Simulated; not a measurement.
Results of a calculation; reference values are marked as such.
All-electron atom: Lv in [Rn] 5f14 6d10 7s2 7p4 (a chosen configuration; the ground configuration is not known). Code: a radial shooting solver on a logarithmic mesh with Libxc functionals. Model: scalar-relativistic Kohn-Sham, PBE, spin-polarised, spherical densities, finite nucleus; open shells are filled with parallel spins first (spin-orbit coupling, left out, can overturn this in heavy ions); Fermi nuclear charge, rms radius 6.12 fm (estimated from 0.836 A^(1/3) + 0.57 fm).

Normalised radial functions P(r) = r R(r), r in bohr:

r	6d down
0.0009642	0.0000
0.001328	0.0001
0.001829	0.0002
0.002518	0.0004
0.003468	0.0010
0.004776	0.0022
0.006577	0.0049
0.009057	0.0106
0.01247	0.0225
0.01718	0.0455
0.02365	0.0866
0.03257	0.1498
0.04486	0.2247
0.06178	0.2673
0.0844	0.2015
0.1162	-0.0263
0.1601	-0.3000
0.2204	-0.3084
0.3035	0.1018
0.418	0.5038
0.5757	0.2786
0.7928	-0.4529
1.092	-0.9574
1.503	-0.8773
2.07	-0.4937
2.851	-0.1803
3.927	-0.0412
5.407	-0.0052
7.447	-0.0003
10.26	0.0000

6d down: eigenvalue -26.205 eV, 3 radial nodes at r = 0.113, 0.285, 0.657 bohr, <r> = 1.40 bohr, 90 % of the charge inside 2.05 bohr.

Timing: the calculation behind this took 0.38 s on one thread of Arm Neoverse V2. The host was shared with other jobs.
